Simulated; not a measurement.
Values are calculated unless marked as measured or tabulated.
Problem. The neptunium ion Np40+, configuration [Kr] 4d10 4f7. Code: a radial shooting solver on a logarithmic mesh with Libxc functionals. Model: Dirac Kohn-Sham, BLYP, spin-unpolarised, spherical densities, point nucleus; open shells fill j = l - 1/2 first.

Spin-orbit splittings of the eigenvalues, e(l+1/2) - e(l-1/2), with zeta = 2 splitting/(2l+1) and mean radii in bohr:

| shell | occ. | splitting (eV) | zeta (eV) | <r> j=l-1/2 | <r> j=l+1/2 |
|---|---|---|---|---|---|
| 2p | 6 | 4045 | 2697 | 0.04492 | 0.05529 |
| 3p | 6 | 942.5 | 628.4 | 0.1354 | 0.1537 |
| 3d | 10 | 190.4 | 76.15 | 0.1324 | 0.1378 |
| 4p | 6 | 272.4 | 181.6 | 0.3006 | 0.3320 |
| 4d | 10 | 52.70 | 21.08 | 0.3229 | 0.3316 |
| 4f | 7 | ? | ? | 0.3068 | 0.3107 |
| 5p | 0 | 100.2 | 66.82 | 0.5621 | 0.6064 |
| 5d | 0 | 19.68 | 7.872 | 0.6167 | 0.6284 |

Estimate the 4f splitting.

Solution. 15.28 eV (zeta = 4.365 eV).

The calculation behind this took 0.15 s on one thread (processor not recorded).
